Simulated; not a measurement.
Consider the formal exchange of groups at a B–F bond: `C#CBF` + `C/C(F)=[CH]\[ZnH]` → `C#C[BH][ZnH]` + `C/C(F)=C\F`.

Program: an electronic-structure code. Geometries: PBE0-D4/def2-TZVP. ΔE: electronic, gas phase. CCSD(T)/CBS is the MP2 limit (def2-TZVPP, def2-QZVPP) plus CCSD(T) − MP2 in def2-TZVPP, frozen cores. Double bonds are as drawn, so ΔE can hold a change between cis and trans. DFT in def2-TZVPP. B3LYP here is the variant with VWN-RPA as its local correlation; programs differ in this. Scalar relativity is left out up to krypton.

`C#CBF`:

Cartesian coordinates in Å:
```
C 0.119 0.734 1.418
C 0.023 0.196 0.343
B -0.070 -0.544 -0.981
F -0.581 0.066 -2.035
H 0.201 1.218 2.364
H 0.307 -1.671 -1.109
```

`C/C(F)=[CH]\[ZnH]`:

```xyz
10

C    -0.074   -1.353   -0.083
C     0.226   -0.190    0.789
F     0.575   -0.622    2.027
C     0.195    1.110    0.525
Zn   -0.279    1.850   -1.177
H    -0.360   -1.035   -1.086
H     0.800   -2.007   -0.158
H    -0.888   -1.947    0.342
H     0.465    1.750    1.363
H    -0.659    2.444   -2.543
```

`C#C[BH][ZnH]`:

```xyz
7

C    -1.757    0.194    1.169
C    -0.988   -0.008    0.252
B     0.010   -0.241   -0.837
Zn    2.037    0.033   -0.464
H    -2.442    0.368    1.966
H    -0.415   -0.584   -1.903
H     3.554    0.238   -0.183
```

`C/C(F)=C\F`:

```xyz
9

C    -0.557   -0.008    1.004
C    -0.232    0.146   -0.428
F    -1.253    0.588   -1.185
C     0.915   -0.093   -1.041
F     1.980   -0.536   -0.360
H     0.314   -0.367    1.551
H    -1.377   -0.720    1.133
H    -0.874    0.949    1.427
H     1.084    0.042   -2.101
```

```json
{"level": "ωB97X-V", "ΔE (kJ/mol)": "244.6", "difference from CCSD(T)/CBS": "-12.0"}
{"level": "ωB97M-V", "ΔE (kJ/mol)": "248.4", "difference from CCSD(T)/CBS": "-8.2"}
{"level": "B2PLYP", "ΔE (kJ/mol)": "253.9", "difference from CCSD(T)/CBS": "-2.7"}
{"level": "PBE0", "ΔE (kJ/mol)": "236.8", "difference from CCSD(T)/CBS": "-19.8"}
{"level": "B3LYP", "ΔE (kJ/mol)": "240.5", "difference from CCSD(T)/CBS": "-16.1"}
{"level": "HF/def2-TZVPP", "ΔE (kJ/mol)": "251.8", "difference from CCSD(T)/CBS": "-4.8"}
{"level": "MP2/def2-TZVPP", "ΔE (kJ/mol)": "274.1", "difference from CCSD(T)/CBS": "17.5"}
{"level": "CCSD/def2-TZVPP", "ΔE (kJ/mol)": "256.0", "difference from CCSD(T)/CBS": "-0.6"}
{"level": "CCSD(T)/def2-TZVPP", "ΔE (kJ/mol)": "256.7", "difference from CCSD(T)/CBS": "0.1"}
{"level": "MP2/def2-QZVPP", "ΔE (kJ/mol)": "274.3", "difference from CCSD(T)/CBS": "17.7"}
{"level": "CCSD(T)/CBS", "ΔE (kJ/mol)": "256.6", "difference from CCSD(T)/CBS": "0"}
```

Largest T1 diagnostic among the species: 0.016.

In def2-TZVPP, CCSD(T) changes the Hartree–Fock value by +4.9 kJ/mol (the triples alone add +0.8 kJ/mol) and MP2 changes it by +22.3 kJ/mol. From PBE to PBE0 (25 % exact exchange), in def2-TZVPP and without D4, ΔE moves by +6.1 kJ/mol.

CCSD(T)/CBS has its own doubt, a few kJ/mol, so smaller differences from it don't rank the levels.

Wall-clock times of runs on species here (6 to 10 atoms): PBE0-D4/def2-TZVPP single point (4 runs), 1.3 to 4.1 s each on 2 to 4 threads; B97M-V/def2-TZVPP single point (3 runs), 3.6 to 9.5 s each on 2 threads; wB97M-V/def2-TZVPP single point (4 runs), 4.1 to 15 s each on 2 to 4 threads; MP2/def2-QZVPP single point (2 runs), 6.5 to 19 s each on 2 threads; CCSD(T)/def2-TZVPP single point (2 runs), 14 s to 1.7 min each on 2 threads; PBE0-D4/def2-TZVP vibrational analysis (3 runs), 37 s to 1.8 min each on 2 threads. They ran on Arm Neoverse V1 or Arm Neoverse V2 (where recorded). Some hosts were shared with other jobs. The program was a development build.
